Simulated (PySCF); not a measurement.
This PySCF input asks for the NMR shieldings of SMILES C[Se]CBC#CC(C)C, C$_{7}$H$_{13}$BSe; the geometry comes from GFN2-xTB.

```python
import basis_set_exchange as bse
import numpy as np
from pyscf import gto, dft
from pyscf.prop import nmr

atoms = """
C     4.500070   -0.278034    1.065848
Se    3.146430   -1.198698   -0.006021
C     2.368601    0.392146   -0.920554
B     1.402312    0.906206    0.205888
C    -0.021097    0.442661    0.205988
C    -1.165829    0.052355    0.196886
C    -2.545505   -0.396461    0.161874
C    -2.825809   -1.152494   -1.139949
C    -3.485196    0.803577    0.318002
H     5.165439    0.273882    0.405606
H     4.015729    0.393319    1.769085
H     5.058611   -1.039014    1.604182
H     1.893540   -0.002861   -1.817828
H     3.213673    1.019164   -1.203280
H     1.801564    1.596505    1.067416
H    -2.697874   -1.078270    1.009089
H    -2.166970   -2.013451   -1.230017
H    -2.661012   -0.502082   -1.996605
H    -3.857392   -1.498036   -1.159620
H    -4.521048    0.470790    0.322147
H    -3.282405    1.329936    1.248128
H    -3.346245    1.498246   -0.507897
"""
names = dict.fromkeys(["C", "Se", "B", "H"], "pcSseg-1")
basis = {el: gto.basis.parse(bse.get_basis(n, elements=[el], fmt="nwchem")) for el, n in names.items()}
mol = gto.M(atom=atoms, basis=basis, charge=0, verbose=0)
mf = dft.RKS(mol, xc="PBE0")
mf.grids.level = 2
mf.grids.alignment = dft.numint.BLKSIZE   # the property module wants whole blocks of grid points
mf.conv_tol = 1e-9
mf.kernel()

calc = nmr.RKS(mf)   # GIAO
C = mf.mo_coeff
Co = C[:, mf.mo_occ > 0]
resp = mf.gen_response(singlet=True, hermi=2)
def vind(x):   # induced exchange potential for any number of trial vectors
    d = np.einsum("pi,xij,qj->xpq", C, 2 * x.reshape(-1, C.shape[1], Co.shape[1]), Co, optimize=True)
    return np.einsum("xpq,pi,qj->xij", resp(d - d.transpose(0, 2, 1)), C, Co, optimize=True).ravel()
mo1, _ = nmr.rhf.solve_mo1(calc, with_cphf=vind)
sigma = calc.kernel(mo1)
for i, s in enumerate(sigma):   # ppm
    print("%2d %-2s %9.2f" % (i, mol.atom_pure_symbol(i), np.trace(s) / 3))
```

Question: What are the results?

Answer: 
```
 0 C     170.99
 1 Se   1843.22
 2 C     156.59
 3 B      57.44
 4 C      88.09
 5 C      44.47
 6 C     161.32
 7 C     161.28
 8 C     162.12
 9 H      29.80
10 H      29.26
11 H      30.31
12 H      29.53
13 H      29.32
14 H      26.40
15 H      28.87
16 H      30.21
17 H      30.62
18 H      30.70
19 H      30.61
20 H      30.11
21 H      30.58
```

These numbers come from an equivalent density-fitted implementation of the same equations, which agrees with the script to about 0.01 ppm for H and up to a few tenths of a ppm for heavy atoms, so last digits may differ.

Relativistic effects, spin–orbit coupling among them, are left out; they matter for Se and for the light atoms bonded to it.

Size and cost of the density-fitted run: 242 basis functions, 2 min wall time on 1 thread of an Arm Neoverse N1, shared host; peak memory 1.1 GiB.
